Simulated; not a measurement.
Reactions of BFH₇NSi₂ (`B[SiH2][SiH](N)F`).

Computed with an electronic-structure code on PBE0-D4/def2-TZVP structures; ΔE is electronic, products minus reactants. CBS: MP2 limit from def2 TZ/QZ plus the TZ coupled-cluster correction, frozen cores. This one scheme is used for every species. Each species was taken in one conformer, which may not be the lowest.

Q: Order these by ΔE at CCSD(T)/CBS, lowest first. (Estimate.)
A. `B[SiH2][SiH](N)F` + `O[SiH2]F` → `B[SiH2]O[SiH2]F` + `N[SiH2]F`
B. `B[SiH2][SiH](N)F` + `CCO` → `B[SiH2]OCC` + `N[SiH2]F`
C. `B[SiH2][SiH](N)F` + CH₄ → `B[SiH2][SiH](C)F` + NH₃
D. `B[SiH2][SiH](N)F` + H–F → `B[SiH2]F` + `N[SiH2]F`
E. `B[SiH2][SiH](N)F` + SiH₄ → `B[SiH2][SiH3]` + `N[SiH2]F`
F. `B[SiH2][SiH](N)F` → `B[SiH2]N` + `F[SiH]`
G. `B[SiH2][SiH](N)F` → `B[SiH2]F` + `N[SiH]`
H. `B[SiH2][SiH](N)F` + `CB([SiH3])S` → `B[SiH2]B(C)[SiH3]` + `N[SiH](F)S`

A: D (-123.7 kJ/mol), A (-101.1 kJ/mol), B (-85.1 kJ/mol), E (-10.2 kJ/mol), H (+39.2 kJ/mol), C (+67.8 kJ/mol), G (+186.4 kJ/mol), F (+235.3 kJ/mol).

Largest T1 diagnostic: 0.015, for `N[SiH]`.

Wall-clock times of runs on species here: PBE0-D4/def2-TZVP vibrational analysis (17 runs), 1.2 s to 4.3 min each. They ran on 2 to 4 threads of various AMD EPYC, Arm Neoverse and Intel Xeon processors (where recorded). Some shared hosts; development build.
